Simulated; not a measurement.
Values are calculated unless marked as measured or tabulated.
Pb+, 81 electrons, occupied as [Hg] 6p1. Code: a radial shooting solver on a logarithmic mesh with Libxc functionals. Model: Dirac Kohn-Sham, PBE, spin-unpolarised, spherical densities, finite nucleus; open shells fill j = l - 1/2 first; Fermi nuclear charge, rms radius 5.5012 fm.

Unscreened Slater integrals over Kohn-Sham orbitals (cm^-1). Large and small components are both included. Empty in this configuration: 6p3/2.

integral          value
F0(6p1/2,6p1/2)   71170
F0(6p1/2,6s1/2)   77972
G1(6p1/2,6s1/2)   50913
F0(6p1/2,5d5/2)   87717
G3(6p1/2,5d5/2)   11336
F0(6p1/2,5d3/2)   88137
G1(6p1/2,5d3/2)   12919
F0(6p1/2,6p3/2)   66727
G2(6p1/2,6p3/2)   34720
F0(6s1/2,6s1/2)   87721
F0(6s1/2,5d5/2)  104000
G2(6s1/2,5d5/2)   23069
F0(6s1/2,5d3/2)  104730
G2(6s1/2,5d3/2)   20990
F0(6s1/2,6p3/2)   71960
G1(6s1/2,6p3/2)   41015
F0(5d5/2,5d5/2)  150050
F2(5d5/2,5d5/2)   77952
F4(5d5/2,5d5/2)   51850
F0(5d5/2,5d3/2)  152750
F2(5d5/2,5d3/2)   79345
G2(5d5/2,5d3/2)   79209
G4(5d5/2,5d3/2)   52736
F0(5d5/2,6p3/2)   78905
F2(5d5/2,6p3/2)   22987
G1(5d5/2,6p3/2)  8931.0
G3(5d5/2,6p3/2)  7415.2
F0(5d3/2,5d3/2)  155620
F2(5d3/2,5d3/2)   80984
F0(5d3/2,6p3/2)   79209
F2(5d3/2,6p3/2)   22114
G1(5d3/2,6p3/2)  7770.6
G3(5d3/2,6p3/2)  6664.5
F0(6p3/2,6p3/2)   63178
F2(6p3/2,6p3/2)   33906

The calculation behind this took 0.23 s on one thread (processor not recorded).
